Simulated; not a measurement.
Input:

Input:
```yaml
crystal:
  periodic: [false, false, false]
  atoms:
    - {symbol: Li, position_ang: [0.00090195, 0.02829189, -0.00158629]}
    - {symbol: F, position_ang: [1.95048337, 0.02984659, -0.03147584]}
    - {symbol: F, position_ang: [-0.96922715, 1.70927037, 0.01035491]}
    - {symbol: F, position_ang: [-0.98257830, -1.67260119, 0.01667099]}
basis:
  gaussian:
    orbitals: def2-TZVP
hamiltonian:
  xc: b3lyp
  dispersion: d3bj
total_charge: -2
relax: {f_tol: 0.002, max_steps: 150}
```

### Question
Predict the final energy.

### Answer
-307.26082 Eh (B3LYP-D3(BJ)/def2-TZVP). The basis has 107 functions.

It need not be the lowest isomer of its formula.
